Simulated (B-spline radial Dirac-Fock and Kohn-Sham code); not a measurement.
## Two-hole binding energies of Es⁴⁺

System: einsteinium as Es⁴⁺ in the configuration [Rn] 5f9, inside a Watson sphere of charge -4 and radius 1.6 Å (a model of the Madelung potential; inside it an electron's potential energy is raised by 36.0 eV).

The computed values come from a radial atomic solver: relaxed Dirac-Fock hole states (ΔSCF) with Breit and QED corrections and a finite nucleus. U is the two-hole binding energy less the two single-hole energies, the effective repulsion of the holes after relaxation. Each two-hole energy is an average over J within one jj subconfiguration.

| holes | E(a) (eV) | E(b) (eV) | E(ab) (eV) | U (eV) |
| --- | --- | --- | --- | --- |
| 1s⁻² | 138412.6 | 138412.6 | ? | ? |
| 1s⁻¹ 2p1/2⁻¹ | 138412.6 | 25884.9 | 165033.9 | 736.3 |
| 2s⁻² | 26812.9 | 26812.9 | 53994.8 | 369.0 |
| 2p1/2⁻² | 25884.9 | 25884.9 | 52268.3 | 498.5 |
| 2s⁻¹ 3p1/2⁻¹ | 26812.9 | 6588.0 | 33562.7 | 161.7 |
| 2p1/2⁻¹ 3s⁻¹ | 25884.9 | 7010.0 | 33048.5 | 153.5 |
| 2p1/2⁻¹ 3d3/2⁻¹ | 25884.9 | 4640.4 | 30680.4 | 155.0 |
| 3p1/2⁻¹ 3p3/2⁻¹ | 6588.0 | 5290.7 | 11979.0 | 100.2 |
| 3p3/2⁻² | 5290.7 | 5290.7 | 10676.7 | 95.2 |
| 3d3/2⁻² | 4640.4 | 4640.4 | 9396.4 | 115.6 |
| 3d3/2⁻¹ 3d5/2⁻¹ | 4640.4 | 4392.1 | 9146.5 | 114.1 |
| 4d5/2⁻² | 991.2 | 991.2 | 2024.0 | 41.5 |
| 4f5/2⁻¹ 4f7/2⁻¹ | 585.4 | 568.5 | 1199.0 | 45.1 |
| 4f7/2⁻² | 568.5 | 568.5 | 1180.8 | 43.8 |

Problem. Give the missing two-hole energy and U.

Solution. E(ab) = 279169.0 eV and U = 2343.7 eV.
